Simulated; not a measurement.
Species: Ne4+. Configuration: [He] 2s2 2p2. Calculated with a radial shooting solver on a logarithmic mesh with Libxc functionals: non-relativistic Kohn-Sham, r2SCAN, spin-polarised, spherical densities, point nucleus; open shells are filled with parallel spins first; meta-GGA in the generalised Kohn-Sham scheme.

Unscreened Slater integrals over Kohn-Sham orbitals (hartree). They are taken over the spin-up orbitals.

| integral | value |
|---|---|
| F0(2p,2p) | 1.3036 |
| F2(2p,2p) | 0.61266 |
| F0(2p,2s) | 1.2379 |
| G1(2p,2s) | 0.74036 |
| F0(2p,1s) | 1.8029 |
| G1(2p,1s) | 0.25571 |
| F0(2s,2s) | 1.1943 |
| F0(2s,1s) | 1.6779 |
| G0(2s,1s) | 0.14475 |
| F0(1s,1s) | 5.9617 |

Derived for the open shells (J is the average intra-shell exchange parameter used in DFT+U). 2p: J = F2/5 = 0.1225 hartree; in LS coupling 1D lies 6 F2/25 = 0.1470 hartree above 3P.

Time and hardware: the run behind this took 0.05 s of wall time on one thread (processor not recorded).
